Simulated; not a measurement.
Cn, 112 electrons, occupied as [Rn] 5f14 6d10 7s2 (a chosen configuration; the ground configuration is not known).

Calculated with a radial shooting solver on a logarithmic mesh with Libxc functionals: scalar-relativistic Kohn-Sham, revPBE, spin-polarised, spherical densities, finite nucleus; Fermi nuclear charge, rms radius 6.07 fm (estimated from 0.836 A^(1/3) + 0.57 fm).

Energy parts (hartree):
total: -46910.0168
kinetic: 62074.7145
electron-nucleus: -125021.4321
Hartree: 16720.3775
exchange-correlation: -683.6767

Orbitals (lengths in bohr, moments of r in powers of bohr; r(max) is where P^2 peaks; r(90%) holds 90 % of the orbital's charge):
orbital  occ.  eigenvalue (hartree)  r(90%)    r(max)
1s          2             -7061.393  0.0187  0.005270
2s          2             -1437.279  0.0652   0.03430
2p          6             -1079.954  0.0684   0.03185
3s          2             -384.9376   0.159   0.09934
3p          6             -289.6112   0.176    0.1079
3d         10             -231.6821   0.167   0.08951
4s          2             -109.6953   0.328    0.2203
4p          6             -78.85355   0.371    0.2467
4d         10             -56.81337   0.392    0.2495
4f         14             -36.35018   0.384    0.2103
5s          2             -28.25108   0.637    0.4391
5p          6             -18.00163   0.742    0.5034
5d         10              -9.98862   0.852    0.5537
6s          2              -4.97965    1.30    0.8715
5f         14              -2.66344    1.07    0.6125
6p          6              -2.24368    1.66     1.061
7s          2              -0.33754    3.63     2.069
6d         10              -0.29486    2.68     1.392

The highest occupied level is 6d at -8.024 eV. The electron density at the nucleus is 4.058e+07 e/bohr^3 (large components only). The density falls to 0.001 e/bohr^3 at r = 4.29 bohr. Summed over all electrons, <r^2> = 78.05 bohr^2, which gives a Langevin (diamagnetic) susceptibility term of -61.8 x 10^-6 cm^3/mol.

The run behind this took 0.37 s of wall time on one thread (processor not recorded).
